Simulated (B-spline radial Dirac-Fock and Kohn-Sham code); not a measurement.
# Core and valence levels of Es⁶⁸⁺

System: Es⁶⁸⁺ in the configuration [Ar] 3d10 4s2 4p1; nuclear rms radius 5.8505 fm (A = 252).

Input file task.json (cfg lists n, l and occupation; rrms is the nuclear radius in fm):

```json
{"items": [{
  "Z": 99,
  "q": 68,
  "cfg": [[1, 0, 2], [2, 0, 2], [2, 1, 6], [3, 0, 2], [3, 1, 6], [3, 2, 10], [4, 0, 2], [4, 1, 1]],
  "A": 252,
  "rrms": 5.8505,
  "do": ["binding"]
}]}
```

Command: `python xray_run.py task.json out`

Level of theory: Dirac-Fock energy differences between relaxed states, corrected for Breit and QED terms; a radial finite-basis atomic code. Electron correlation is not included. Energies are counted from the vacuum level.

All terms are in eV, carry their sign (relaxation lowers the binding energy) and add up to the binding energy; ⟨r⟩ is the mean radius of the orbital in the initial state.

```tsv
subshell	−ε (Koopmans)	relaxation	Breit	QED	binding energy	⟨r⟩ (bohr)
K	144000.8	-64.37	-620.85	-334.01	142981.5	0.012
L1	31449.0	-23.22	-81.76	-58.44	31285.5	0.050
L2	30547.7	-28.84	-134.41	-7.01	30377.5	0.040
L3	24967.0	-22.17	-67.83	-8.30	24868.7	0.051
M1	11270.0	-4.24	-18.87	-14.28	11232.6	0.129
M2	10869.1	-5.28	-30.46	-2.24	10831.1	0.121
M3	9489.3	-3.73	-15.02	-2.52	9468.0	0.139
M4	8900.9	-5.42	-13.84	0.77	8882.4	0.119
M5	8631.3	-4.76	-9.59	0.14	8617.0	0.124
N1	5525.6	-0.44	-6.62	-4.92	5513.6	0.256
N2,3	5044.4	-0.40	-6.79	-0.86	5036.3	0.276
```

For the deepest level, K (1s), the Breit terms make up -0.434 % of the binding energy, QED -0.234 % and orbital relaxation -0.045 %.

Spin-orbit splittings: 2p 5508.8 eV, 3p 1363.1 eV, 3d 265.3 eV.

Going to the tabulated ground configuration of the next ion removes an electron from N2,3 (4p), computed at 5036.3 eV. NIST lists 5350 ± 50 eV as the ionisation energy of this species (theoretical), +313.68 eV from the computed value. Where a p, d or f shell is open in either ion the computed value averages over both j values and all terms, while the table refers to the lowest levels; that difference holds spin-orbit splitting (largest in heavy or highly charged ions), term energies where several electrons share open shells, and correlation, and it can reach 10 % or more.
